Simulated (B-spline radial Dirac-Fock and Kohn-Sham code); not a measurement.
**Compton profile of Mt⁹⁷⁺**

System: meitnerium as Mt⁹⁷⁺ in the configuration [Ne] 3s2 (predicted ground configuration).

Model: the impulse approximation on Dirac-Fock orbitals of the configuration average with a finite nucleus. Program: an atomic code on a B-spline grid. pz is in atomic units of momentum; subshell profiles are per electron, for a selection of subshells; open shells are spread over both j values by their weights.

| pz | J total | J 1s1/2 | J 2s1/2 | J 3s1/2 |
| --- | --- | --- | --- | --- |
| 5 | 0.1826 | 0.00547 | 0.0191 | 0.0331 |
| 7 | 0.1691 | 0.00545 | 0.0183 | 0.0271 |
| 10 | 0.1474 | 0.00540 | 0.0168 | 0.0180 |
| 15 | 0.1179 | 0.00529 | 0.0137 | 0.00751 |
| 20 | 0.09976 | 0.00515 | 0.0103 | 0.00393 |
| 30 | 0.07381 | 0.00476 | 0.00488 | 0.00339 |
| 40 | 0.04930 | 0.00430 | 0.00195 | 0.00197 |
| 60 | 0.02110 | 0.00330 | 0.000505 | 0.000265 |
| 100 | 0.006602 | 0.00173 | 0.000409 | 0.000107 |

Question: What is the peak value J(0), and which subshell contributes most to it?

Answer: J(0) = 0.1996. The 3s1/2 subshell gives the largest part, 41 %.

Mean momentum ⟨p⟩ by subshell (a.u.): 1s1/2 163, 2s1/2 58.3, 2p1/2 74.1, 2p3/2 51.5, 3s1/2 29.9.

Values without a named source are computed, but for edge energies of neutral atoms, which are taken from tables.
